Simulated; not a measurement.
The numbers below are computed, except where a source is named.
Neutral hassium, configuration [Rn] 5f14 6d6 7s2 (the NIST ground configuration). Level of theory: scalar-relativistic Kohn-Sham, LDA (Slater exchange, Perdew-Wang correlation), spin-polarised, spherical densities, point nucleus; open shells are filled with parallel spins first (spin-orbit coupling, left out, can overturn this in heavy ions) (a radial shooting solver on a logarithmic mesh with Libxc functionals).

Unscreened Slater integrals over Kohn-Sham orbitals (hartree). They are taken over the spin-up orbitals.

integral      value
F0(6d,6d)   0.44098
F2(6d,6d)   0.22831
F4(6d,6d)   0.15035
F0(6d,7s)   0.36923
G2(6d,7s)   0.13997
F0(6d,5f)   0.56398
F2(6d,5f)   0.15729
F4(6d,5f)  0.076776
G1(6d,5f)  0.058066
G3(6d,5f)  0.049621
G5(6d,5f)  0.039252
F0(7s,7s)   0.33151
F0(7s,5f)   0.42527
G3(7s,5f)  0.017668
F0(5f,5f)    1.1251
F2(5f,5f)   0.56911
F4(5f,5f)   0.37729
F6(5f,5f)   0.27947

Derived for the open shells (J is the average intra-shell exchange parameter used in DFT+U). 6d: Racah B = F2/49 - 5 F4/441 = 0.002955 hartree, C = 35 F4/441 = 0.01193 hartree, C/B = 4.04, F4/F2 = 0.659, J = (F2 + F4)/14 = 0.02705 hartree.

Time and hardware: the run behind this took 0.54 s (wall time) on one thread (processor not recorded).
